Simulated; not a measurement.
Bi2+, configuration [Hg] 6p1. Calculated with a radial shooting solver on a logarithmic mesh with Libxc functionals: Dirac Kohn-Sham, OLYP, spin-unpolarised, spherical densities, finite nucleus; open shells fill j = l - 1/2 first; Fermi nuclear charge, rms radius 5.5211 fm.

Spin-orbit splittings of the eigenvalues, e(l+1/2) - e(l-1/2), with zeta = 2 splitting/(2l+1) and mean radii in bohr:

shell  occ.  splitting (eV)  zeta (eV)  <r> j=l-1/2  <r> j=l+1/2
2p        6            2319       1546      0.05389      0.06293
3p        6           519.4      346.2       0.1615       0.1780
3d       10           110.3      44.11       0.1544       0.1594
4p        6           128.2      85.45       0.3776       0.4123
4d       10           23.96      9.585       0.4157       0.4268
4f       14           5.520      1.577       0.4372       0.4434
5p        6           24.75      16.50       0.8845       0.9737
5d       10           3.051      1.221        1.199        1.240
6p        1           2.681      1.787        2.454        2.746

Timing: the run behind this needed 0.24 s (wall time) on one thread (processor not recorded).
